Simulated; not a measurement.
Species: AlH4SCl, charge 0, singlet. AlH4SCl (SMILES S.[AlH2][Cl]).
B3LYP-D3(BJ)/def2-TZVP minimum from the program:
```
Al
H 1 1.5766
H 1 1.5766 2 123.28
Cl 1 2.1454 2 115.85 3 153.87
S 1 2.5627 2 97.20 3 -103.48
H 5 1.3451 1 95.44 2 -164.53
H 5 1.3451 6 92.85 1 -95.75
```

Total energies in cc-pV(D+d)Z, 20 correlated electrons, 15 frozen orbitals. UHF or UKS for unpaired electrons; spin-orbit terms are left out. Correlated methods leave the cores frozen. No relativity.

| method | program | energy (Eh) | minus CCSDT(Q) (mEh) |
|---|---|---|---|
| HF | unnamed code | -1101.36314 | 419.90 |
| MP2 | unnamed code | -1101.72073 | 62.31 |
| CCSD | unnamed code | -1101.77217 | 10.87 |
| CCSD(T) | unnamed code | -1101.78128 | 1.76 |
| CCSDT(Q) | unnamed code | -1101.78304 | 0.00 |

Rough core times of the program's runs on a shared machine: CCSD(T) under 20 s, CCSDT(Q) 10 min.
